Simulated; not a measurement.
All-electron atom: Mt in [Rn] 5f14 6d7.25 7s1.75 (fractional occupations, a model configuration).

Calculated with a radial shooting solver on a logarithmic mesh with Libxc functionals: Dirac Kohn-Sham, PBE, spin-unpolarised, spherical densities, finite nucleus; open shells are shared between the two j in proportion to 2j + 1; Fermi nuclear charge, rms radius 6.02 fm (estimated from 0.836 A^(1/3) + 0.57 fm).

Energy parts (hartree):
total: -43950.2537
kinetic: 60893.1358
electron-nucleus: -120012.1209
Hartree: 15833.7710
exchange-correlation: -665.0396

Orbitals (lengths in bohr, moments of r in powers of bohr; <r^-3> diverges for s and p1/2):
| orbital | occ. | eigenvalue (hartree) | <r^-3> | <r> |
|---|---|---|---|---|
| 1s1/2 | 2 | -6533.348 | - | 0.01035 |
| 2s1/2 | 2 | -1309.603 | - | 0.04245 |
| 2p1/2 | 2 | -1274.554 | - | 0.03319 |
| 2p3/2 | 4 | -932.9348 | 66680 | 0.04605 |
| 3s1/2 | 2 | -347.8920 | - | 0.1121 |
| 3p1/2 | 2 | -330.8210 | - | 0.1038 |
| 3p3/2 | 4 | -248.7607 | 17880 | 0.1267 |
| 3d3/2 | 4 | -221.9059 | 3234 | 0.1082 |
| 3d5/2 | 6 | -207.3976 | 2204 | 0.1145 |
| 4s1/2 | 2 | -97.55733 | - | 0.2407 |
| 4p1/2 | 2 | -89.27372 | - | 0.2364 |
| 4p3/2 | 4 | -66.16279 | 5171 | 0.2786 |
| 4d3/2 | 4 | -53.21602 | 909.9 | 0.2703 |
| 4d5/2 | 6 | -49.37426 | 598.5 | 0.2818 |
| 4f5/2 | 6 | -32.35316 | 161.2 | 0.2615 |
| 4f7/2 | 8 | -31.23638 | 146.8 | 0.2669 |
| 5s1/2 | 2 | -24.38614 | - | 0.4794 |
| 5p1/2 | 2 | -20.74767 | - | 0.4885 |
| 5p3/2 | 4 | -14.29501 | 1435 | 0.5731 |
| 5d3/2 | 4 | -8.98361 | 225.2 | 0.6109 |
| 5d5/2 | 6 | -8.05592 | 144.8 | 0.6372 |
| 6s1/2 | 2 | -4.06728 | - | 1.003 |
| 6p1/2 | 2 | -2.82308 | - | 1.081 |
| 5f5/2 | 6 | -1.89823 | 27.10 | 0.7679 |
| 5f7/2 | 8 | -1.71770 | 24.13 | 0.7875 |
| 6p3/2 | 4 | -1.59605 | 251.6 | 1.330 |
| 7s1/2 | 1.75 | -0.29435 | - | 2.707 |
| 6d3/2 | 2.9 | -0.26091 | 20.81 | 1.896 |
| 6d5/2 | 4.35 | -0.18070 | 11.85 | 2.086 |
| 7p1/2 | 0 | -0.09019 | - | 3.678 |

The highest occupied level is 6d5/2 at -4.917 eV. The electron density at the nucleus is 2.675e+07 e/bohr^3. Summed over all electrons, <r^2> = 82.20 bohr^2, which gives a Langevin (diamagnetic) susceptibility term of -65.1 x 10^-6 cm^3/mol.

Time and hardware: the calculation behind this needed 0.25 s of wall time on one thread (processor not recorded).
